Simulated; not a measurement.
Q: Coulomb parameter of the 5f shell of the einsteinium ion Es3+ in the model configuration [Rn] 5f8.5 7s1.5, as a second difference U = [E(n + 0.25) + E(n - 0.25) - 2 E(n)] / (0.25)^2 with all orbitals relaxed. "Bare": the charge of the atom changes with n. "Screened": the 7s shell takes up the change at fixed total charge, which measures U(5f,5f) + U(7s,7s) - 2 U(5f,7s). Calculated with a radial shooting solver on a logarithmic mesh with Libxc functionals: scalar-relativistic Kohn-Sham, BLYP, spin-unpolarised, spherical densities, finite nucleus; Fermi nuclear charge, rms radius 5.85 fm (estimated from 0.836 A^(1/3) + 0.57 fm). Estimate both.

A: U(bare) = 16.510 eV, U(screened by 7s) = 5.241 eV, against the Slater integral F0(5f,5f) = 23.729 eV with frozen orbitals.

Cost: 5 timed runs behind this needed 0.13 to 0.14 s of wall time each (median 0.14 s), on one thread (processor not recorded).
